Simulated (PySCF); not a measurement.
CH6AlClOSi (SMILES C[O][Al]([SiH3])[Cl]), singlet, at a GFN2-xTB geometry (such geometries of metal compounds can be far from the true shape); PySCF with PBE/6-31G, IEF-PCM(acetonitrile).

The PySCF input:
```python
from pyscf import gto, scf, dft, solvent

mol = gto.M(
    atom='''
Al   -0.173478    0.045981    0.053145
Cl   -2.189457    0.290772    0.275925
O     0.384737   -0.904733   -1.185762
C     0.879591   -1.699813   -2.225599
H     1.292064   -2.625925   -1.819414
H     0.078838   -1.944962   -2.926654
H     1.667816   -1.163430   -2.758658
Si    1.574942    0.996534    1.410519
H     2.519071    1.833061    0.645129
H     2.423317   -0.015832    2.067983
H     1.090261    1.861468    2.502440
''',
    basis='6-31g',
    charge=0,
    spin=0,
    verbose=4,
)

mf = dft.RKS(mol)
mf.xc = 'pbe'
mf = mf.PCM()
mf.with_solvent.method = 'IEF-PCM'
mf.with_solvent.eps = 35.688
mf.with_solvent.lebedev_order = 41
mf.kernel()
```

**Question.** Write the output that PySCF gives for this input, abridged.

**Answer.** 
```
PySCF version 2.14.0

[INPUT] verbose = 4
[INPUT] num. atoms = 11
[INPUT] num. electrons = 64
[INPUT] charge = 0
[INPUT] spin (= nelec alpha-beta = 2S) = 0
[INPUT] symmetry False subgroup None
[INPUT] Mole.unit = angstrom
[INPUT] Symbol           X                Y                Z      unit          X                Y                Z       unit  Magmom
[INPUT]  1 Al    -0.173478000000   0.045981000000   0.053145000000 AA   -0.327825908637   0.086891496934   0.100429494890 Bohr   0.0
[INPUT]  2 Cl    -2.189457000000   0.290772000000   0.275925000000 AA   -4.137474091512   0.549479444692   0.521422680921 Bohr   0.0
[INPUT]  3 O      0.384737000000  -0.904733000000  -1.185762000000 AA    0.727047559987  -1.709697585856  -2.240765428917 Bohr   0.0
[INPUT]  4 C      0.879591000000  -1.699813000000  -2.225599000000 AA    1.662186091632  -3.212181032975  -4.205772573106 Bohr   0.0
[INPUT]  5 H      1.292064000000  -2.625925000000  -1.819414000000 AA    2.441647095410  -4.962279073649  -3.438194167199 Bohr   0.0
[INPUT]  6 H      0.078838000000  -1.944962000000  -2.926654000000 AA    0.148982228208  -3.675445502686  -5.530574521363 Bohr   0.0
[INPUT]  7 H      1.667816000000  -1.163430000000  -2.758658000000 AA    3.151715466168  -2.198564065103  -5.213108091340 Bohr   0.0
[INPUT]  8 Si     1.574942000000   0.996534000000   1.410519000000 AA    2.976209042075   1.883176333817   2.665494603495 Bohr   0.0
[INPUT]  9 H      2.519071000000   1.833061000000   0.645129000000 AA    4.760354278334   3.463983259621   1.219117125015 Bohr   0.0
[INPUT] 10 H      2.423317000000  -0.015832000000   2.067983000000 AA    4.579405443003  -0.029918144004   3.907921500256 Bohr   0.0
[INPUT] 11 H      1.090261000000   1.861468000000   2.502440000000 AA    2.060294694294   3.517664709642   4.728926243157 Bohr   0.0

nuclear repulsion = 320.398640901118
number of shells = 43
number of NR pGTOs = 206
number of NR cGTOs = 69
basis = 6-31g
ecp = {}

******** <class 'pyscf.solvent._attach_solvent.PCMRKS'> ********
method = PCMRKS
initial guess = minao
damping factor = 0
level_shift factor = 0
DIIS = <class 'pyscf.scf.diis.CDIIS'>
diis_start_cycle = 1
diis_space = 8
diis_damp = 0
SCF conv_tol = 1e-09
SCF conv_tol_grad = None
SCF max_cycles = 50
direct_scf = True
direct_scf_tol = 1e-13
XC library pyscf.dft.libxc version 7.1.2
    S. Lehtola, C. Steigemann, M. J. T. Oliveira, and M. A. L. Marques,  SoftwareX 7, 1–5 (2018)
XC functionals = pbe
    J. P. Perdew, K. Burke, and M. Ernzerhof,  Phys. Rev. Lett. 77, 3865 (1996)
    J. P. Perdew, K. Burke, and M. Ernzerhof,  Phys. Rev. Lett. 78, 1396 (1997)
    J. P. Perdew, K. Burke, and M. Ernzerhof,  Phys. Rev. Lett. 77, 3865 (1996)
    J. P. Perdew, K. Burke, and M. Ernzerhof,  Phys. Rev. Lett. 78, 1396 (1997)
radial grids:
    Treutler-Ahlrichs [JCP 102, 346 (1995); DOI:10.1063/1.469408] (M4) radial grids

becke partition: Becke, JCP 88, 2547 (1988); DOI:10.1063/1.454033
pruning grids: <function nwchem_prune>
grids dens level: 3
symmetrized grids: False
atomic radii adjust function: <function treutler_atomic_radii_adjust>
small_rho_cutoff = 0
******** <class 'pyscf.solvent.pcm.PCM'> (In testing) ********

WARN: PCM is an experimental feature. It is still in testing.
Features and APIs may be changed in the future.

lebedev_order = 41 (590 grids per sphere)
eps = 35.688
frozen = False
Set gradient conv threshold to 3.16228e-05
Initial guess from minao.
tot grids = 144288
PCM E_diel = -0.000626178465999776
Solvent Energy = -0.000626178465999776
init E= -1108.627511061
  HOMO = -0.284228940337557  LUMO = -0.0719044210232098  gap/eV = 5.77764
PCM E_diel = -0.0153601942247301
Solvent Energy = -0.0153601942247301
cycle= 1 E= -1108.24023805758  delta_E= 0.387  |g|= 0.843  |ddm|= 3.02
  HOMO = -0.0604972978842284  LUMO = -0.0164558520813787  gap/eV = 1.19843
PCM E_diel = -0.12662312110879
Solvent Energy = -0.12662312110879
cycle= 2 E= -1106.61051095128  delta_E= 1.63  |g|= 2.61  |ddm|= 3.83
  HOMO = -0.2369274266761  LUMO = -0.0522867973391998  gap/eV = 5.02433
PCM E_diel = -0.00620445273894759
Solvent Energy = -0.00620445273894759
cycle= 3 E= -1108.37363721959  delta_E= -1.76  |g|= 0.277  |ddm|=  3.4
  HOMO = -0.226293515837825  LUMO = -0.0523919984443637  gap/eV = 4.73210
PCM E_diel = -0.0100397942449162
Solvent Energy = -0.0100397942449162
cycle= 4 E= -1108.39066353082  delta_E= -0.017  |g|= 0.149  |ddm|= 0.619
  HOMO = -0.223817566441306  LUMO = -0.0538773176813996  gap/eV = 4.62431
PCM E_diel = -0.00781074272852463
Solvent Energy = -0.00781074272852463
cycle= 5 E= -1108.39771836705  delta_E= -0.00705  |g|= 0.0192  |ddm|= 0.24
  HOMO = -0.224785829936378  LUMO = -0.0535289115711377  gap/eV = 4.66014
PCM E_diel = -0.0078974017713553
Solvent Energy = -0.0078974017713553
cycle= 6 E= -1108.39783966799  delta_E= -0.000121  |g|= 0.00697  |ddm|= 0.0393
  HOMO = -0.225091774497499  LUMO = -0.0535614338837462  gap/eV = 4.66758
PCM E_diel = -0.00789748938661002
Solvent Energy = -0.00789748938661002
cycle= 7 E= -1108.3978551362  delta_E= -1.55e-05  |g|= 0.00124  |ddm|= 0.00982
  HOMO = -0.225197409764148  LUMO = -0.0535608613130012  gap/eV = 4.67047
PCM E_diel = -0.00790133914686269
Solvent Energy = -0.00790133914686269
cycle= 8 E= -1108.39785550827  delta_E= -3.72e-07  |g|= 0.000518  |ddm|= 0.00172
  HOMO = -0.225212583011616  LUMO = -0.0535686035662113  gap/eV = 4.67067
PCM E_diel = -0.00790195648158815
Solvent Energy = -0.00790195648158815
cycle= 9 E= -1108.39785557536  delta_E= -6.71e-08  |g|= 8.12e-05  |ddm|= 0.000544
  HOMO = -0.225223602582183  LUMO = -0.0535732507404496  gap/eV = 4.67084
PCM E_diel = -0.00790161880852147
Solvent Energy = -0.00790161880852147
cycle= 10 E= -1108.39785557696  delta_E= -1.59e-09  |g|= 1.71e-05  |ddm|= 0.000134
  HOMO = -0.225221127341421  LUMO = -0.0535704603697498  gap/eV = 4.67085
PCM E_diel = -0.00790192896642878
Solvent Energy = -0.00790192896642878
cycle= 11 E= -1108.3978555771  delta_E= -1.46e-10  |g|= 1.64e-06  |ddm|= 4.44e-05
  HOMO = -0.225221480368335  LUMO = -0.0535707617793515  gap/eV = 4.67085
PCM E_diel = -0.00790186822854292
Solvent Energy = -0.00790186822854292
Extra cycle  E= -1108.3978555771  delta_E= 3.18e-12  |g|= 2.27e-06  |ddm|= 7.19e-06
converged SCF energy = -1108.3978555771
```
